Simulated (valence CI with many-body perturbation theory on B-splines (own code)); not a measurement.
Values are calculated unless marked as measured or tabulated.
**Hyperfine factors and g values of Fl LXXVI**

Method: configuration interaction combined with many-body perturbation theory (CI+MBPT): three valence electrons over a frozen Dirac-Fock core [Kr], a basis of 9 s, 9 p, 10 d, 8 f, 5 g, 3 h, 1 i functions for each j, with the one-electron correlation potential Σ1 (screened to all orders), the two-electron term Σ2, the three-electron term Σ3, Breit, model QED; selected single and double excitations, second order for the rest (own B-spline code, finite nucleus).

No measured spectrum was set against this ion. As an estimate, large intervals hold to a few tenths of a per cent, small ones and those within an open d or f shell to about a per cent. The list stops below the first excitations out of the core. Only levels of the ground parity were solved; by the run's estimate the other parity begins above the list, which can be wrong where configurations are misplaced. The start configuration was taken from a lighter ion of the sequence.

A/g_I is the dipole constant over the nuclear g factor μ/I (μ in nuclear magnetons, uniformly magnetised nucleus), B/Q the quadrupole constant per barn. Both hold the static response of the core; the bare values leave it out. Large factors of s and p1/2 electrons are usually good to 5 to 10 %; those of open d and f shells near neutrality can be off by tens of per cent, and small factors of p3/2, d and f electrons come from cancelling terms and can be off by a factor of two or in sign, in half-filled shells by more. B is blank for J = 1/2, where it vanishes, and for nearly pure S terms. Energies count from the lowest level.

Levels are named by their leading jj configuration (3d3/2^4 stands for four electrons in 3d with j = 3/2), which in mixed levels can hold well under half, so a name can repeat and another be missing. Letters in brackets count levels of one name in rising energy.

```json
{"Level": "(4d3/2^3) J=3/2", "E (eV)": "0.00", "g": "0.766", "A/g_I (MHz)": "168000", "A/g_I bare": "168000", "B/Q (MHz/b)": "-142000", "B/Q bare": "-138000"}
{"Level": "(4d3/2^2 4d5/2) J=5/2 [a]", "E (eV)": "168.61", "g": "1.059", "A/g_I (MHz)": "89700", "A/g_I bare": "92100", "B/Q (MHz/b)": "-80300", "B/Q bare": "-78500"}
{"Level": "(4d3/2^2 4d5/2) J=3/2", "E (eV)": "172.36", "g": "1.140", "A/g_I (MHz)": "69700", "A/g_I bare": "73100", "B/Q (MHz/b)": "-13400", "B/Q bare": "-12800"}
{"Level": "(4d3/2^2 4d5/2) J=9/2", "E (eV)": "175.76", "g": "1.014", "A/g_I (MHz)": "105000", "A/g_I bare": "107000", "B/Q (MHz/b)": "132000", "B/Q bare": "125000"}
{"Level": "(4d3/2^2 4d5/2) J=7/2", "E (eV)": "176.45", "g": "1.022", "A/g_I (MHz)": "101000", "A/g_I bare": "103000", "B/Q (MHz/b)": "57900", "B/Q bare": "55100"}
{"Level": "(4d3/2^2 4d5/2) J=1/2", "E (eV)": "176.46", "g": "1.749", "A/g_I (MHz)": "-96000", "A/g_I bare": "-86600", "B/Q (MHz/b)": "", "B/Q bare": ""}
{"Level": "(4d3/2^2 4d5/2) J=5/2 [b]", "E (eV)": "194.25", "g": "1.184", "A/g_I (MHz)": "58500", "A/g_I bare": "62400", "B/Q (MHz/b)": "224000", "B/Q bare": "215000"}
```

Cost: the calculation behind this needed 51 s on one thread of Arm Neoverse V1. The host was shared with other jobs.
